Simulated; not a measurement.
The numbers below are computed, except where a source is named.
Sc+, configuration [Ne] 3s2 3p5.75 3d1.25 4s1 (fractional occupations, a model configuration).

Level of theory: scalar-relativistic Kohn-Sham, SCAN, spin-unpolarised, spherical densities, finite nucleus; meta-GGA in the generalised Kohn-Sham scheme; Fermi nuclear charge, rms radius 3.5459 fm (a radial shooting solver on a logarithmic mesh with Libxc functionals).

Energy parts (eV):
| part | energy |
|---|---|
| total | -20783.744 |
| kinetic | 20942.531 |
| electron-nucleus | -49213.783 |
| Hartree | 8547.137 |
| exchange-correlation | -1059.628 |

Orbitals (lengths in bohr, moments of r in powers of bohr):
| orbital | occ. | eigenvalue (eV) | <r> | <r^2> |
|---|---|---|---|---|
| 1s | 2 | -4425.128 | 0.07306 | 0.007182 |
| 2s | 2 | -489.6446 | 0.3423 | 0.1387 |
| 2p | 6 | -401.2116 | 0.3071 | 0.1165 |
| 3s | 2 | -64.7116 | 1.073 | 1.327 |
| 3p | 5.75 | -42.2197 | 1.164 | 1.593 |
| 3d | 1.25 | -10.0048 | 1.692 | 3.763 |
| 4s | 1 | -9.7694 | 3.394 | 13.03 |

The highest occupied level is 4s at -9.769 eV. Summed over all electrons, <r^2> = 30.53 bohr^2, which gives a Langevin (diamagnetic) susceptibility term of -24.2 x 10^-6 cm^3/mol. The density falls to 0.001 e/bohr^3 at r = 4.31 bohr. The electron density at the nucleus is 7287 e/bohr^3 (large components only).

Empty levels of this run are not shown, since the potential may be unsettled where no density lies.

The calculation behind this needed 0.16 s of wall time on one thread (processor not recorded).
